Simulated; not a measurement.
All-electron atom: C III in 1s1 2s2 3s1 (not the ground configuration).

All-electron calculation, scalar-relativistic Kohn-Sham, r2SCAN, spin-polarised, spherical densities, finite nucleus; open shells are filled with parallel spins first; meta-GGA in the generalised Kohn-Sham scheme; Fermi nuclear charge, rms radius 2.4702 fm. Program: a radial shooting solver on a logarithmic mesh with Libxc functionals.

Energy parts (hartree):
part                     energy
total                 -24.73483
kinetic                24.69834
electron-nucleus      -53.24344
Hartree                 6.78578
exchange-correlation   -2.97552

Orbitals (lengths in bohr, moments of r in powers of bohr; r(max) is where P^2 peaks; r(90%) holds 90 % of the orbital's charge):
orbital  occ.  eigenvalue (hartree)    <r^2>  r(max)   <1/r>  r(90%)
1s up       1             -14.28505  0.08550  0.1668   5.970   0.449
2s up       1              -2.05894    1.604  0.9788   1.249    1.80
2s down     1              -1.99346    1.701   1.013   1.226    1.85
3s up       1              -0.62342    11.63   2.972  0.4288    4.63

The highest occupied level is 3s up at -16.964 eV. The spin density at the nucleus is 70.39 e/bohr^3 (1s 69.32, 2s 0.11, 3s 0.96). The density falls to 0.001 e/bohr^3 at r = 4.16 bohr. Spin moment in Bohr magnetons: 2. Summed over all electrons, <r^2> = 15.02 bohr^2, which gives a Langevin (diamagnetic) susceptibility term of -11.9 x 10^-6 cm^3/mol.

Empty levels of this run are not shown, since the potential may be unsettled where no density lies.

Timing: the run behind this took 0.58 s (wall time) on one thread (processor not recorded).
